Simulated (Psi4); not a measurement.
CH4F3GaO (SMILES CO.[F][Ga]([F])[F]), singlet, at a GFN2-xTB geometry (such geometries of metal compounds can be far from the true shape), atoms displaced at random by about 0.08 Å a coordinate; Psi4 1.11 with PBE/STO-3G, gradient.

Psi4 was given this input:
```
memory 2 GB

molecule mol {
0 1
Ga    0.082952    0.239566    0.501564
F     0.887039    1.520456    0.663871
F     1.363441   -1.211863    0.260318
F    -1.213149   -0.390247    1.154310
C    -1.130621   -0.277690   -2.343088
O    -0.324612    0.586105   -1.375418
H    -1.916284    0.502650   -2.714357
H    -1.513962   -1.028509   -1.887912
H    -0.321910   -0.494126   -3.195811
H     0.046969    1.310659   -1.806031
symmetry c1
no_reorient
no_com
}

set {
  basis sto-3g
  reference rks
}

gradient('pbe')
print_variables()
```

What the program printed (banner, timings and long lists left out):

```
gradient() will perform analytic gradient computation.

   => Loading Basis Set <=

    Name: STO-3G
    Role: ORBITAL
    Keyword: BASIS

         ---------------------------------------------------------
                                   SCF
               by Justin Turney, Rob Parrish, Andy Simmonett
                          and Daniel G. A. Smith
                              RKS Reference
         ---------------------------------------------------------

  ==> Geometry <==

    Molecular point group: c1
    Full point group: C1

    Geometry (in Angstrom), charge = 0, multiplicity = 1:

       Center              X                  Y                   Z               Mass
    ------------   -----------------  -----------------  -----------------  -----------------
         GA           0.082952000000     0.239566000000     0.501564000000    68.925573500000
         F            0.887039000000     1.520456000000     0.663871000000    18.998403162730
         F            1.363441000000    -1.211863000000     0.260318000000    18.998403162730
         F           -1.213149000000    -0.390247000000     1.154310000000    18.998403162730
         C           -1.130621000000    -0.277690000000    -2.343088000000    12.000000000000
         O           -0.324612000000     0.586105000000    -1.375418000000    15.994914619570
         H           -1.916284000000     0.502650000000    -2.714357000000     1.007825032230
         H           -1.513962000000    -1.028509000000    -1.887912000000     1.007825032230
         H           -0.321910000000    -0.494126000000    -3.195811000000     1.007825032230
         H            0.046969000000     1.310659000000    -1.806031000000     1.007825032230

  Running in c1 symmetry.

  Rotational constants: A =      0.09930  B =      0.06133  C =      0.05979 [cm^-1]
  Rotational constants: A =   2976.90020  B =   1838.70096  C =   1792.48235 [MHz]
  Nuclear repulsion =  548.393337413794370

  Charge       = 0
  Multiplicity = 1
  Electrons    = 76
  Nalpha       = 38
  Nbeta        = 38

  ==> Algorithm <==

  SCF Algorithm Type is DF.
  DIIS enabled.
  MOM disabled.
  Fractional occupation disabled.
  Guess Type is SAD.
  Energy threshold   = 1.00e-08
  Density threshold  = 1.00e-08
  Integral threshold = 1.00e-12

  ==> Primary Basis <==

  Basis Set: STO-3G
    Blend: STO-3G
    Number of shells: 27
    Number of basis functions: 47
    Number of Cartesian functions: 48
    Spherical Harmonics?: true
[...]
  @DF-RKS Final Energy: -2310.83495095613762
    Total Energy =                      -2310.8349509561376180
[...]
    Spherical Harmonics?: true
    Max angular momentum: 5

  ==> DFT Potential <==

   => LibXC <=

    Version 7.1.2
    S. Lehtola, C. Steigemann, M. J. T. Oliveira, and M. A. L. Marques,  SoftwareX 7, 1–5 (2018) (10.1016/j.softx.2017.11.002)

   => Composite Functional: PBE <=

    PBE GGA Exchange-Correlation Functional

    J.P. Perdew et. al., Phys. Rev. Lett., 77(18), 3865-3868, 1996

    Deriv               =              1
    GGA                 =           TRUE
    Meta                =          FALSE

    Exchange Hybrid     =          FALSE
    MP2 Hybrid          =          FALSE

   => Exchange Functionals <=

    1.0000     XC_GGA_X_PBE

   => Correlation Functionals <=

    1.0000     XC_GGA_C_PBE

   => LibXC Density Thresholds  <==

    XC_GGA_C_PBE:  1.00E-12
    XC_GGA_X_PBE:  1.00E-15

   => Molecular Quadrature <=

    Radial Scheme          =       TREUTLER
    Pruning Scheme         =           NONE
    Nuclear Scheme         =       TREUTLER

    Blocking Scheme        =         OCTREE
    BS radius alpha        =              1
    Pruning alpha          =              1
    Radial Points          =             75
    Spherical Points       =            302
    Total Points           =         213599
    Total Blocks           =           1647
    Max Points             =            256
    Max Functions          =             44
    Weights Tolerance      =       1.00E-15

  -Total Gradient:
     Atom            X                  Y                   Z
    ------   -----------------  -----------------  -----------------
       1       -0.014305611845     0.043506533278    -0.045035358485
       2       -0.029663055892    -0.032988542314     0.005461845196
       3        0.025127985593    -0.025921384323     0.000537425785
       4        0.009500840529     0.014143592000     0.007289579961
       5       -0.098985324171    -0.196681233282     0.132961599531
       6        0.064658718028     0.121541100989    -0.058025274876
       7       -0.015434047281     0.036368681856    -0.001104006358
       8        0.064221688720     0.137708239775    -0.083599256673
       9        0.044921530401     0.004721344425    -0.029197935841
      10       -0.050894354282    -0.103099657655     0.070730437901

  Variable Map:
  ----------------------------------------------------------------------------
[...]
  Array Variable Map:
  ----------------------------------------------------------------------------
[...]
[...]
```
